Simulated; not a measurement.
Species: Cr3+. Configuration: [Ar] 3d2 4f1 (not the ground configuration).

All-electron calculation, non-relativistic Kohn-Sham, PBE, spin-polarised, spherical densities, point nucleus; open shells are filled with parallel spins first. Program: a radial shooting solver on a logarithmic mesh with Libxc functionals.

Energy parts (hartree):
total: -1040.83367
kinetic: 1040.04803
electron-nucleus: -2433.51975
Hartree: 399.34543
exchange-correlation: -46.70738

Orbitals (lengths in bohr, moments of r in powers of bohr; r(max) is where P^2 peaks):
orbital	occ.	eigenvalue (hartree)	r(max)	<1/r>
1s down	1	-216.3878	0.04224	23.52
1s up	1	-216.3874	0.04224	23.52
2s up	1	-26.24942	0.2462	4.976
2s down	1	-26.20992	0.2461	4.982
2p up	3	-22.60710	0.1989	4.920
2p down	3	-22.57735	0.1988	4.926
3s up	1	-4.60445	0.7742	1.597
3s down	1	-4.50838	0.7748	1.592
3p up	3	-3.57068	0.7851	1.489
3p down	3	-3.47598	0.7860	1.483
3d up	2	-1.91849	0.7620	1.242
3d down	0	-1.82584	0.7659	1.233
4f up	1	-0.44376	3.833	0.2698

The highest occupied level is 4f up at -12.075 eV. The configuration is held as typed, so some empty levels lie below it. The density falls to 0.001 e/bohr^3 at r = 4.52 bohr. Summed over all electrons, <r^2> = 30.99 bohr^2, which gives a Langevin (diamagnetic) susceptibility term of -24.5 x 10^-6 cm^3/mol. The spin density at the nucleus is -0.4878 e/bohr^3 (1s -0.0059, 2s -0.8668, 3s 0.3849), a Fermi contact field of -25.6 T. Spin moment in Bohr magnetons: 3.

The calculation behind this took 0.12 s (wall time) on one thread (processor not recorded).
